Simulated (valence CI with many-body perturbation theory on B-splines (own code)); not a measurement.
## Energy levels of Md69+

Level of theory: valence CI with perturbative core correlation (CI+MBPT): four valence electrons over a frozen Dirac-Fock core [Ar] 3d10, radial functions for each j: 11 s, 11 p, 10 d, 8 f, 5 g, 2 h, with the one-electron correlation potential Σ1 (screened to all orders), the two-electron term Σ2, the three-electron term Σ3, Breit, model QED; selected single and double excitations, second order for the rest, scaled by the run's own slope (own B-spline code, finite nucleus).

No measured spectrum was set against this ion. As an estimate, large intervals hold to a few tenths of a per cent, small ones and those within an open d or f shell to about a per cent. Among the levels kept, up to 610 cm⁻¹ of a level comes from second order outside the variational space, and about a tenth of that is noise between levels of different J, which matters for small intervals.

Levels 136 to 171 of 171, with energies above the lowest level, (4s^2 4p1/2^2) J=0. "Leading %" is the weight of the configuration and term that name the level; weights of strongly mixed levels are sums over their largest components and can fall short. In the jj column 3d3/2^4 stands for four electrons in 3d with j = 3/2. Lifetimes count E1, E2, E3, M1 and M2 decay at the calculated energies, and are blank where another channel may lead or the interval is too uncertain; long ones can be off by a factor of two.

```
No.  Configuration  Term  J  E (× 10³ cm⁻¹)  Leading %  Lifetime                   Leading jj
136      4s 4p2 4f   3D°  1           15161         56    115 fs  4s 4p1/2 4p3/2 4f5/2 (85 %)
137      4s 4p2 4f   3H°  6           15166         63   1.79 ps  4s 4p1/2 4p3/2 4f7/2 (99 %)
138      4s 4p2 4f   3F°  2           15190         35    350 fs  4s 4p1/2 4p3/2 4f7/2 (77 %)
139      4s 4p2 4f   3F°  4           15201         55    666 fs  4s 4p1/2 4p3/2 4f7/2 (83 %)
140      4s 4p2 4f   3G°  5           15202         58   1.34 ps  4s 4p1/2 4p3/2 4f7/2 (84 %)
141      4s 4p2 4f   1F°  3           15221         34    115 fs  4s 4p1/2 4p3/2 4f5/2 (45 %)
142      4s 4p2 4f   3D°  3           15235         28    231 fs  4s 4p1/2 4p3/2 4f7/2 (72 %)
143      4s 4p2 4f   1D°  2           15285         43    611 fs  4s 4p1/2 4p3/2 4f7/2 (91 %)
144      4s 4p2 4f   1P°  1           15319         43   1.04 ps  4s 4p1/2 4p3/2 4f7/2 (90 %)
145      4s 4p2 4f   1G°  4           15337         36    158 fs  4s 4p1/2 4p3/2 4f7/2 (87 %)
146      4s 4p2 4f   3G°  5           15340         38    149 fs  4s 4p1/2 4p3/2 4f7/2 (94 %)
147      4s 4p2 4f   3D°  3           15344         40    126 fs  4s 4p1/2 4p3/2 4f7/2 (79 %)
148      4s 4p2 4f   3G°  4           15354         30   96.5 fs  4s 4p1/2 4p3/2 4f7/2 (96 %)
149      4s 4p2 4f   3P°  2           15371         38    147 fs  4s 4p1/2 4p3/2 4f7/2 (91 %)
150        4p2 4d2    3F  2           15385         40   2.49 ps       4p1/2^2 4d3/2^2 (99 %)
151      4s 4p2 4f   3F°  3           15404         37    101 fs  4s 4p1/2 4p3/2 4f7/2 (94 %)
152        4p2 4d2    3P  0           15506         59   2.35 ps       4p1/2^2 4d3/2^2 (99 %)
153      4s 4p 4d2   5D°  4           15612         28    300 fs      4s 4p1/2 4d5/2^2 (90 %)
154      4s2 4d 4f   3H°  4           15638         78   70.2 fs      4s^2 4d3/2 4f5/2 (94 %)
155            4p4    3P  1           15647         94   48.7 fs         4p1/2 4p3/2^3 (94 %)
156            4p4    1D  2           15654         60   60.9 fs         4p1/2 4p3/2^3 (88 %)
157      4s 4p 4d2   3D°  2           15660         25    341 fs      4s 4p1/2 4d5/2^2 (93 %)
158      4s2 4d 4f   3F°  2           15691         54   61.9 fs      4s^2 4d3/2 4f5/2 (91 %)
159      4s 4p 4d2   3G°  5           15692         36    382 fs      4s 4p1/2 4d5/2^2 (91 %)
160      4s 4p 4d2   3D°  3           15746         23    296 fs      4s 4p1/2 4d5/2^2 (88 %)
161      4s2 4d 4f   3G°  3           15764         65   67.3 fs      4s^2 4d3/2 4f5/2 (87 %)
162      4s 4p 4d2   3P°  0           15780         75    385 fs      4s 4p1/2 4d5/2^2 (98 %)
163      4s 4p 4d2   3G°  4           15806         27    311 fs      4s 4p1/2 4d5/2^2 (91 %)
164      4s 4p 4d2   3F°  2           15808         26    337 fs      4s 4p1/2 4d5/2^2 (94 %)
165      4s 4p 4d2   3P°  1           15822         29    295 fs      4s 4p1/2 4d5/2^2 (93 %)
166      4s 4p 4d2   3D°  3           15827         32    256 fs      4s 4p1/2 4d5/2^2 (88 %)
167      4s2 4d 4f   3D°  1           15844         42   63.3 fs      4s^2 4d3/2 4f5/2 (93 %)
168      4s 4p 4d2   3P°  1           15882         46    343 fs      4s 4p1/2 4d5/2^2 (96 %)
169      4s2 4d 4f   3G°  4           15953         34   66.4 fs      4s^2 4d3/2 4f7/2 (92 %)
170      4s2 4d 4f   3F°  3           15994         48   64.0 fs      4s^2 4d3/2 4f7/2 (91 %)
171      4s2 4d 4f   3H°  5           15999         66   77.0 fs      4s^2 4d3/2 4f7/2 (90 %)
```

Where two levels of one J and parity lie close, their mixing, g and order are uncertain.

The calculation behind this took 69 s of wall time on one thread of AMD EPYC 9R45 (Zen 5). The host was shared with other jobs.
